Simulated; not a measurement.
Results of a calculation; reference values are marked as such.
All-electron atom: I2+ in [Kr] 4d10 5p5 (not the ground configuration).

Code: a radial shooting solver on a logarithmic mesh with Libxc functionals. Model: scalar-relativistic Kohn-Sham, BLYP, spin-polarised, spherical densities, finite nucleus; open shells are filled with parallel spins first (spin-orbit coupling, left out, can overturn this in heavy ions); Fermi nuclear charge, rms radius 4.75 fm.

Energy parts (hartree):
total: -7114.85216
kinetic: 7467.93117
electron-nucleus: -17172.20918
Hartree: 2770.36562
exchange-correlation: -180.93977

Orbitals (lengths in bohr, moments of r in powers of bohr; <r^-3> diverges for s and p1/2; r(max) is where P^2 peaks):
[
 {"orbital": "1s up", "occ.": "1", "eigenvalue (hartree)": "-1213.118", "<r^-3>": "-", "<r>": "0.02722", "r(max)": "0.01754", "<r^2>": "0.001005"},
 {"orbital": "1s down", "occ.": "1", "eigenvalue (hartree)": "-1213.116", "<r^-3>": "-", "<r>": "0.02722", "r(max)": "0.01754", "<r^2>": "0.001005"},
 {"orbital": "2s up", "occ.": "1", "eigenvalue (hartree)": "-188.1535", "<r^-3>": "-", "<r>": "0.1172", "r(max)": "0.09912", "<r^2>": "0.01619"},
 {"orbital": "2s down", "occ.": "1", "eigenvalue (hartree)": "-188.1528", "<r^-3>": "-", "<r>": "0.1172", "r(max)": "0.09912", "<r^2>": "0.01619"},
 {"orbital": "2p up", "occ.": "3", "eigenvalue (hartree)": "-168.9835", "<r^-3>": "5774", "<r>": "0.1025", "r(max)": "0.07947", "<r^2>": "0.01282"},
 {"orbital": "2p down", "occ.": "3", "eigenvalue (hartree)": "-168.9822", "<r^-3>": "5774", "<r>": "0.1025", "r(max)": "0.07947", "<r^2>": "0.01282"},
 {"orbital": "3s up", "occ.": "1", "eigenvalue (hartree)": "-38.64427", "<r^-3>": "-", "<r>": "0.3142", "r(max)": "0.2857", "<r^2>": "0.1128"},
 {"orbital": "3s down", "occ.": "1", "eigenvalue (hartree)": "-38.64290", "<r^-3>": "-", "<r>": "0.3141", "r(max)": "0.2857", "<r^2>": "0.1128"},
 {"orbital": "3p up", "occ.": "3", "eigenvalue (hartree)": "-32.43216", "<r^-3>": "1103", "<r>": "0.3122", "r(max)": "0.2794", "<r^2>": "0.1130"},
 {"orbital": "3p down", "occ.": "3", "eigenvalue (hartree)": "-32.43062", "<r^-3>": "1103", "<r>": "0.3122", "r(max)": "0.2794", "<r^2>": "0.1130"},
 {"orbital": "3d up", "occ.": "5", "eigenvalue (hartree)": "-23.12226", "<r^-3>": "152.0", "<r>": "0.2886", "r(max)": "0.2317", "<r^2>": "0.09859"},
 {"orbital": "3d down", "occ.": "5", "eigenvalue (hartree)": "-23.12078", "<r^-3>": "152.0", "<r>": "0.2886", "r(max)": "0.2317", "<r^2>": "0.09858"},
 {"orbital": "4s up", "occ.": "1", "eigenvalue (hartree)": "-7.47492", "<r^-3>": "-", "<r>": "0.7394", "r(max)": "0.6802", "<r^2>": "0.6177"},
 {"orbital": "4s down", "occ.": "1", "eigenvalue (hartree)": "-7.47165", "<r^-3>": "-", "<r>": "0.7394", "r(max)": "0.6802", "<r^2>": "0.6176"},
 {"orbital": "4p up", "occ.": "3", "eigenvalue (hartree)": "-5.52591", "<r^-3>": "216.2", "<r>": "0.7911", "r(max)": "0.7145", "<r^2>": "0.7130"},
 {"orbital": "4p down", "occ.": "3", "eigenvalue (hartree)": "-5.52252", "<r^-3>": "216.2", "<r>": "0.7909", "r(max)": "0.7146", "<r^2>": "0.7125"},
 {"orbital": "4d up", "occ.": "5", "eigenvalue (hartree)": "-2.68183", "<r^-3>": "22.53", "<r>": "0.9166", "r(max)": "0.7770", "<r^2>": "0.9821"},
 {"orbital": "4d down", "occ.": "5", "eigenvalue (hartree)": "-2.67674", "<r^-3>": "22.58", "<r>": "0.9150", "r(max)": "0.7769", "<r^2>": "0.9780"},
 {"orbital": "5s up", "occ.": "0", "eigenvalue (hartree)": "-1.38604", "<r^-3>": "-", "<r>": "1.852", "r(max)": "1.659", "<r^2>": "3.853"},
 {"orbital": "5s down", "occ.": "0", "eigenvalue (hartree)": "-1.35958", "<r^-3>": "-", "<r>": "1.851", "r(max)": "1.653", "<r^2>": "3.852"},
 {"orbital": "5p up", "occ.": "3", "eigenvalue (hartree)": "-0.95120", "<r^-3>": "26.91", "<r>": "2.169", "r(max)": "1.906", "<r^2>": "5.310"},
 {"orbital": "5p down", "occ.": "2", "eigenvalue (hartree)": "-0.92432", "<r^-3>": "26.83", "<r>": "2.179", "r(max)": "1.904", "<r^2>": "5.371"},
 {"orbital": "5d up", "occ.": "0", "eigenvalue (hartree)": "-0.43400", "<r^-3>": "1.650", "<r>": "3.205", "r(max)": "2.712", "<r^2>": "11.73"},
 {"orbital": "5d down", "occ.": "0", "eigenvalue (hartree)": "-0.41733", "<r^-3>": "1.525", "<r>": "3.285", "r(max)": "2.771", "<r^2>": "12.33"}
]

The highest occupied level is 5p down at -25.152 eV. The configuration is held as typed, so some empty levels lie below it. Summed over all electrons, <r^2> = 43.98 bohr^2, which gives a Langevin (diamagnetic) susceptibility term of -34.8 x 10^-6 cm^3/mol. The spin density at the nucleus is 0.0300 e/bohr^3 (1s -0.1745, 2s 0.0496, 3s 0.0370, 4s 0.1179). The density falls to 0.001 e/bohr^3 at r = 4.02 bohr.

Time and hardware: the run behind this took 0.32 s of wall time on one thread (processor not recorded).
